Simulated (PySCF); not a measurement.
Isomers of C4H6F2O2Si, mass 152.011 u with the commonest isotopes. Theory: CAM-B3LYP/def2-SVPD in PySCF (dipole) on a GFN2-xTB geometry, gas phase. One conformer each, none proved a minimum here; rigid rotors.

Question: Order these by radius of gyration √(Σ m r²/M), smallest first.
A. `[O:1]=[C:2]([OH:3])/[CH:4]=[C:5](/[F:6])[CH2:7][SiH2:8][F:9]` with O1–C2–O3–H 0°, O1–C2–C4–C5 6°, C4–C5–C7–Si8 -87°, C5–C7–Si8–F9 -171°
B. `[O:1]=[CH:2][C@@H:3]1[O:4][CH2:5][C@H:6]([F:7])[Si@@H:8]1[F:9]` with O1–C2–C3–O4 -165°, C2–C3–O4–C5 -163°, C3–O4–C5–C6 49°, O4–C5–C6–F7 92°, C5–C6–Si8–F9 115°
C. `[CH3:1][O:2][C:3]1=[CH:4][C@@H:5]([F:6])[Si@@H:7]([F:8])[O:9]1` with C1–O2–C3–C4 -178°
D. `[O:1]=[CH:2][O:3][C@@:4]1([F:5])[SiH2:6][CH2:7][C@H:8]1[F:9]` with O1–C2–O3–C4 -3°, C2–O3–C4–F5 -103°, O3–C4–Si6–C7 140°, C4–Si6–C7–C8 -17°, Si6–C7–C8–F9 -93°, O3–C4–C8–C7 -146°
E. `[O:1]=[CH:2][C@@:3]1([F:4])[CH2:5][O:6][SiH2:7][C@@H:8]1[F:9]` with O1–C2–C3–F4 164°, C2–C3–C5–O6 75°, C3–C5–O6–Si7 24°, C5–O6–Si7–C8 -1°, O6–Si7–C8–F9 93°
F. `[CH3:1][C:2]([SiH2:3][O:4][CH:5]=[O:6])=[C:7]([F:8])[F:9]` with C1–C2–Si3–O4 17°, C2–Si3–O4–C5 -74°, Si3–O4–C5–O6 1°

Answer: E (1.862 Å), D (1.889 Å), B (2.051 Å), C (2.107 Å), F (2.319 Å), A (2.365 Å).

Question: Order these by dipole moment, largest first.
A. `[O:1]=[CH:2][C@@:3]1([F:4])[CH2:5][O:6][SiH2:7][C@H:8]1[F:9]` with O1–C2–C3–F4 173°, C2–C3–C5–O6 81°, C3–C5–O6–Si7 17°, C5–O6–Si7–C8 5°, O6–Si7–C8–F9 -145°
B. `[O:1]=[CH:2][O:3][C@@:4]1([F:5])[SiH2:6][CH2:7][C@H:8]1[F:9]` with O1–C2–O3–C4 -3°, C2–O3–C4–F5 -103°, O3–C4–Si6–C7 140°, C4–Si6–C7–C8 -17°, Si6–C7–C8–F9 -93°, O3–C4–C8–C7 -146°
C. `[CH3:1][O:2][C:3]1=[CH:4][C@@H:5]([F:6])[Si@@H:7]([F:8])[O:9]1` with C1–O2–C3–C4 -178°
D. `[O:1]=[CH:2][C@@:3]1([F:4])[CH2:5][O:6][SiH2:7][C@@H:8]1[F:9]` with O1–C2–C3–F4 164°, C2–C3–C5–O6 75°, C3–C5–O6–Si7 24°, C5–O6–Si7–C8 -1°, O6–Si7–C8–F9 93°
E. `[O:1]=[CH:2][C@@H:3]1[O:4][CH2:5][C@H:6]([F:7])[Si@@H:8]1[F:9]` with O1–C2–C3–O4 -165°, C2–C3–O4–C5 -163°, C3–O4–C5–C6 49°, O4–C5–C6–F7 92°, C5–C6–Si8–F9 115°
F. `[CH3:1][O:2][C:3]1=[CH:4][C@@H:5]([F:6])[Si@H:7]([F:8])[O:9]1` with C1–O2–C3–C4 177°

Answer: E (4.21 D), C (3.28 D), F (2.19 D), A (1.80 D), D (0.79 D), B (0.42 D).

Question: Order these by rotational constant C, largest first.
A. `[CH3:1][O:2][C:3]1=[CH:4][C@@H:5]([F:6])[Si@@H:7]([F:8])[O:9]1` with C1–O2–C3–C4 -178°
B. `[O:1]=[CH:2][C@@:3]1([F:4])[CH2:5][O:6][SiH2:7][C@H:8]1[F:9]` with O1–C2–C3–F4 173°, C2–C3–C5–O6 81°, C3–C5–O6–Si7 17°, C5–O6–Si7–C8 5°, O6–Si7–C8–F9 -145°
C. `[O:1]=[CH:2][C@@H:3]1[O:4][CH2:5][C@H:6]([F:7])[Si@@H:8]1[F:9]` with O1–C2–C3–O4 -165°, C2–C3–O4–C5 -163°, C3–O4–C5–C6 49°, O4–C5–C6–F7 92°, C5–C6–Si8–F9 115°
D. `[O:1]=[C:2]([OH:3])/[CH:4]=[C:5](/[F:6])[CH2:7][SiH2:8][F:9]` with O1–C2–O3–H 0°, O1–C2–C4–C5 6°, C4–C5–C7–Si8 -87°, C5–C7–Si8–F9 -171°
E. `[CH3:1][C:2]([SiH2:3][O:4][CH:5]=[O:6])=[C:7]([F:8])[F:9]` with C1–C2–Si3–O4 17°, C2–Si3–O4–C5 -74°, Si3–O4–C5–O6 1°
F. `[O:1]=[CH:2][C@@:3]1([F:4])[CH2:5][O:6][SiH2:7][C@@H:8]1[F:9]` with O1–C2–C3–F4 164°, C2–C3–C5–O6 75°, C3–C5–O6–Si7 24°, C5–O6–Si7–C8 -1°, O6–Si7–C8–F9 93°

Answer: B (1249 MHz), F (1170 MHz), C (851.9 MHz), A (789.9 MHz), E (641.6 MHz), D (615.7 MHz).

| SMILES | point group | Ia (u·Å²) | Ib (u·Å²) | Ic (u·Å²) | κ | μa (D) | μb (D) | μc (D) |
| --- | --- | --- | --- | --- | --- | --- | --- | --- |
| O=C[C@@]1(F)CO[SiH2][C@@H]1F | C1 | 292.48 | 329.36 | 432.01 | 0.31 | 0.31 | 0.72 | 0.07 |
| COC1=C[C@@H](F)[Si@@H](F)O1 | C1 | 226.48 | 482.85 | 639.79 | -0.64 | 2.07 | 1.16 | 2.26 |
| COC1=C[C@@H](F)[Si@H](F)O1 | C1 | 250.30 | 467.40 | 651.29 | -0.51 | 1.70 | 1.30 | 0.45 |
| O=C[C@@H]1OC[C@H](F)[Si@@H]1F | C1 | 231.14 | 454.56 | 593.26 | -0.61 | 2.47 | 1.73 | 2.95 |
| O=C[C@@]1(F)CO[SiH2][C@H]1F | C1 | 287.56 | 361.44 | 404.62 | -0.41 | 0.21 | 1.30 | 1.22 |
| O=CO[C@@]1(F)[SiH2]C[C@H]1F | C1 | 262.00 | 390.09 | 433.18 | -0.66 | 0.28 | 0.28 | 0.12 |
| CC([SiH2]OC=O)=C(F)F | C1 | 179.70 | 668.06 | 787.73 | -0.89 | 0.80 | 0.31 | 1.55 |
| O=C(O)/C=C(/F)C[SiH2]F | C1 | 256.92 | 623.20 | 820.78 | -0.71 | 1.63 | 0.40 | 0.51 |

Timing: 8 timed runs behind this (TDDFT CAM-B3LYP/def2-SVPD; inputs of 15 atoms) took 1.8 to 2.4 min of wall time each (median 2.3 min), on one thread of Arm Neoverse N1 (where recorded). Some hosts were shared with other jobs.
